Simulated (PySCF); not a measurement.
C4H4BN, SMILES C#CB(N)C#C. Atoms are numbered in the order given.

```xyz
10

C      0.0000    -2.3866    -0.9849
C      0.0000    -1.3335    -0.3664
B      0.0000     0.0000     0.3991
N      0.0000     0.0000     1.7995
C      0.0000     1.3335    -0.3664
C      0.0000     2.3866    -0.9849
H      0.0000    -3.3111    -1.5340
H      0.0000    -0.8533     2.3454
H      0.0000     0.8533     2.3454
H      0.0000     3.3111    -1.5340
```

Geometry: r2SCAN-D4/def2-SVP. The structure was generated by enumeration, and PubChem lists no compound with its InChIKey, so it may never have been made. Other conformers were not sampled.

Calculation: ωB97X/def2-TZVP run with PySCF.

ESP charges are fitted to the potential on shells at 1.4 to 2.0 van der Waals radii. Atomic charges (e):

```json
[
 {"atom": "C1", "Mulliken": "-0.29", "Löwdin": "-0.06", "ESP fit": "-0.34", "meta-Löwdin": "-0.17"},
 {"atom": "C2", "Mulliken": "-0.16", "Löwdin": "0.00", "ESP fit": "-0.24", "meta-Löwdin": "-0.12"},
 {"atom": "B3", "Mulliken": "0.44", "Löwdin": "-0.62", "ESP fit": "0.76", "meta-Löwdin": "0.15"},
 {"atom": "N4", "Mulliken": "-0.47", "Löwdin": "0.10", "ESP fit": "-1.10", "meta-Löwdin": "-0.43"},
 {"atom": "C5", "Mulliken": "-0.16", "Löwdin": "0.00", "ESP fit": "-0.24", "meta-Löwdin": "-0.12"},
 {"atom": "C6", "Mulliken": "-0.29", "Löwdin": "-0.06", "ESP fit": "-0.34", "meta-Löwdin": "-0.17"},
 {"atom": "H7", "Mulliken": "0.21", "Löwdin": "0.13", "ESP fit": "0.30", "meta-Löwdin": "0.17"},
 {"atom": "H8", "Mulliken": "0.25", "Löwdin": "0.19", "ESP fit": "0.44", "meta-Löwdin": "0.25"},
 {"atom": "H9", "Mulliken": "0.25", "Löwdin": "0.19", "ESP fit": "0.44", "meta-Löwdin": "0.25"},
 {"atom": "H10", "Mulliken": "0.21", "Löwdin": "0.13", "ESP fit": "0.30", "meta-Löwdin": "0.17"}
]
```

Computed Mayer and Wiberg (Löwdin basis) orders of the bonds:
| bond | Mayer | Wiberg |
|---|---|---|
| C1–C2 | 3.05 | 2.89 |
| C2–B3 | 0.94 | 1.17 |
| B3–N4 | 1.38 | 1.81 |
| B3–C5 | 0.94 | 1.17 |
| C5–C6 | 3.05 | 2.89 |
| C1–H7 | 0.91 | 0.92 |
| N4–H8 | 0.91 | 0.89 |
| N4–H9 | 0.91 | 0.89 |
| C6–H10 | 0.91 | 0.92 |
